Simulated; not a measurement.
Values are calculated unless marked as measured or tabulated.
Fr VI, configuration [Hg] 6p2. Level of theory: Dirac Kohn-Sham, PBE, spin-unpolarised, spherical densities, point nucleus; open shells fill j = l - 1/2 first (a radial shooting solver on a logarithmic mesh with Libxc functionals).

Unscreened Slater integrals over Kohn-Sham orbitals (hartree). Large and small components are both included. Empty in this configuration: 6p3/2.

integral            value
F0(6p1/2,6p1/2)   0.48951
F0(6p1/2,6s1/2)   0.51293
G1(6p1/2,6s1/2)   0.35287
F0(6p1/2,5d5/2)   0.58229
G3(6p1/2,5d5/2)  0.080585
F0(6p1/2,5d3/2)   0.58531
G1(6p1/2,5d3/2)  0.083890
F0(6p1/2,6p3/2)   0.46603
G2(6p1/2,6p3/2)   0.24779
F0(6s1/2,6s1/2)   0.54158
F0(6s1/2,5d5/2)   0.63129
G2(6s1/2,5d5/2)   0.12538
F0(6s1/2,5d3/2)   0.63515
G2(6s1/2,5d3/2)   0.11439
F0(6s1/2,6p3/2)   0.48482
G1(6s1/2,6p3/2)   0.29732
F0(5d5/2,5d5/2)   0.86720
F2(5d5/2,5d5/2)   0.45983
F4(5d5/2,5d5/2)   0.31148
F0(5d5/2,5d3/2)   0.87994
F2(5d5/2,5d3/2)   0.46602
G2(5d5/2,5d3/2)   0.46497
G4(5d5/2,5d3/2)   0.31508
F0(5d5/2,6p3/2)   0.53925
F2(5d5/2,6p3/2)   0.18648
G1(5d5/2,6p3/2)  0.059905
G3(5d5/2,6p3/2)  0.056712
F0(5d3/2,5d3/2)   0.89343
F2(5d3/2,5d3/2)   0.47345
F0(5d3/2,6p3/2)   0.54172
F2(5d3/2,6p3/2)   0.18164
G1(5d3/2,6p3/2)  0.054386
G3(5d3/2,6p3/2)  0.052742
F0(6p3/2,6p3/2)   0.44683
F2(6p3/2,6p3/2)   0.24721

Timing: the calculation behind this took 0.15 s of wall time on one thread (processor not recorded).
